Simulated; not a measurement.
The numbers below are computed, except where a source is named.
Species: Pt5+. Configuration: [Xe] 4f14 5d4 6s1 (not the ground configuration).

Level of theory: scalar-relativistic Kohn-Sham, PBE, spin-polarised, spherical densities, finite nucleus; open shells are filled with parallel spins first (spin-orbit coupling, left out, can overturn this in heavy ions); Fermi nuclear charge, rms radius 5.427 fm (a radial shooting solver on a logarithmic mesh with Libxc functionals).

Energy parts (eV):
| part | energy |
|---|---|
| total | -500777.61 |
| kinetic | 558250.29 |
| electron-nucleus | -1238900.10 |
| Hartree | 189442.87 |
| exchange-correlation | -9570.67 |

Orbitals (lengths in bohr, moments of r in powers of bohr):
orbital,occ.,eigenvalue (eV),<1/r>,<r^2>
1s up,1,-78470.42,93.91,0.0004062
1s down,1,-78470.38,93.91,0.0004062
2s up,1,-13847.53,22.01,0.006203
2s down,1,-13847.14,22.01,0.006203
2p up,3,-12014.60,19.66,0.005202
2p down,3,-12014.28,19.66,0.005202
3s up,1,-3308.999,8.161,0.04004
3s down,1,-3308.843,8.161,0.04004
3p up,3,-2774.936,7.465,0.04105
3p down,3,-2774.763,7.465,0.04105
3d up,5,-2194.899,7.032,0.03401
3d down,5,-2194.614,7.032,0.03401
4s up,1,-768.6918,3.492,0.1944
4s down,1,-768.3022,3.491,0.1944
4p up,3,-593.4456,3.158,0.2219
4p down,3,-593.0748,3.158,0.2218
4d up,5,-380.3581,2.827,0.2533
4d down,5,-379.9197,2.827,0.2529
4f up,7,-143.5357,2.392,0.3222
4f down,7,-142.8800,2.399,0.3181
5s up,1,-174.5628,1.432,0.9923
5s down,1,-171.7028,1.445,0.9792
5p up,3,-127.6226,1.234,1.289
5p down,3,-124.0788,1.246,1.271
5d up,4,-72.5517,0.9483,2.101
5d down,0,-68.3380,0.9537,2.100
6s up,1,-58.2430,0.6301,4.732
6s down,0,-54.6474,0.6212,4.809

The highest occupied level is 6s up at -58.243 eV. The configuration is held as typed, so some empty levels lie below it. The electron density at the nucleus is 2.117e+06 e/bohr^3 (large components only).

The calculation behind this took 0.38 s on one thread (processor not recorded).
